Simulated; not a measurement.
Name a neutral molecule of C, F, Ge, Si and H with size of the dipole moment (ωB97M-V/def2-TZVPP) between 1.25 and 1.55 D and LUMO energy (B3LYP/def2-TZVPP) between -0.45 and -0.15 eV (PBE0-D4/def2-TZVP geometry).

`F[SiH2][CH2][GeH3]` (1.42 D, -0.17 eV). Other molecules can fit too; these were computed, each in one conformer that needn't be the lowest.

B3LYP here is the variant with VWN-RPA as its local correlation; programs differ in this.

Wall times of runs on this molecule (11 atoms): PBE0-D4/def2-TZVPP single point, 2.7 s; PBE0-D4/def2-TZVP vibrational analysis, 2.2 min. They ran on 4 threads (processor not recorded). The program was a development build.
